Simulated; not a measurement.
Ideal-gas functions of `FB1B[SiH2]1` at 800 K and 1 bar, from a frequency run at PBE0-D4/def2-TZVP.

Molar mass 71.73 g/mol, point group Cs (symmetry number 1), electronic degeneracy 1, moments of inertia 32.231, 146.852, 179.083 u Å². Harmonic wavenumbers (cm⁻¹, unscaled): 139, 212, 364, 399, 508, 548, 657, 696, 826, 894, 972, 1619, 2208, 2222, 2719.

Use S(trans) = R[1.5 ln M + 2.5 ln T − 1.1517]; rotational temperatures θ = 24.2544 K / I; S(rot) = R[ln(√π/σ · √(T³/θAθBθC)) + 1.5]; for each mode x = 1.438777 ν̃/T, S = R[x/(eˣ − 1) − ln(1 − e⁻ˣ)] and H = RT x/(eˣ − 1); 1 cm⁻¹ = 0.0119627 kJ/mol; R = 8.31446 J/(mol·K).

By hand: the entropy, in J/(mol·K).

Translation 182.7. Rotation: θ = 0.7525, 0.1652, 0.1354 K, giving 117.6. Vibration, mode by mode: 19.86, 16.38, 11.98, 11.25, 9.35, 8.76, 7.39, 6.97, 5.75, 5.21, 4.65, 1.86, 0.79, 0.78, 0.37, in all 111.4. Electronic 0.0. Sum 411.7 J/(mol·K).

By hand: H − E and G − E in kJ/mol, counted from the electronic energy.

Zero-point energy ½ × 14983 × 0.0119627 = 89.6; thermal vibration 45.8; translation, rotation and pV give 4 RT = 26.6. H − E = 162.0 kJ/mol, and G − E = 162.0 − 800 × 411.7/1000 = -167.4 kJ/mol.

Vibration gives 27 % of the entropy, 19.9 J/(mol·K) of it from the mode under 150 cm⁻¹: soft modes count most, and the harmonic formula is weakest for them.

Wall times of runs on this molecule (7 atoms): PBE0-D4/def2-TZVP relaxation, 18 s; PBE0-D4/def2-TZVP vibrational analysis, 68 s. They ran on 2 threads of Arm Neoverse V1. The hosts were shared, so the times are rough. The program was a development build.
